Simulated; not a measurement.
Consider the ligand exchange at the Sn–Se bond: `C[Se][SnH2][Cl]` + NH₃ → `[NH2][SnH2][Cl]` + `C[SeH]`.

Isolated molecules relaxed with PBE0-D4/def2-TZVP; ΔE leaves out vibrations. CCSD(T)/CBS adds triple-zeta CCSD(T) − MP2 to the extrapolated MP2 energy (def2 sets, frozen cores). This one scheme is used for every species. DFT in def2-TZVPP. B3LYP here is the variant with VWN-RPA as its local correlation; programs differ in this. def2 core potentials past Kr. For Se, Sn outer-core shells are correlated without core-valence functions, which leaves a few kJ/mol of doubt a bond. Scalar relativity is left out up to krypton. One conformer a species, not always the lowest.

Q: Is it downhill or uphill in electronic energy at CCSD(T)/CBS, and by how much? (Estimate.)

A: The calculation gave: Uphill: ΔE = +0.85 eV.

Q: What do these levels give: B3LYP-D4, ωB97X-V, r2SCAN, PBE0, HF/def2-TZVPP, MP2/def2-TZVPP? (Best estimate.)

A: Computed: B3LYP-D4 0.83, ωB97X-V 0.76, r2SCAN 0.81, PBE0 0.82, HF/def2-TZVPP 0.74, MP2/def2-TZVPP 0.81 eV.

Largest T1 diagnostic among the species: 0.012.

The D4 term adds +0.08 eV with B3LYP and +0.05 eV with PBE0; it sums over pairs of atoms, weighted by their polarisabilities, and B3LYP, whose exchange is more repulsive, gets the larger term.

Wall times of runs on species here (4 to 9 atoms): PBE0-D4/def2-TZVPP single point (4 runs), 0.46 to 4.2 s each; PBE0-D4/def2-TZVP vibrational analysis (3 runs), 7.5 s to 2.9 min each. They ran on 2 to 4 threads of AMD EPYC 7R13 or Arm Neoverse V2 (where recorded). Some hosts were shared, so the times are rough. The program was a development build.
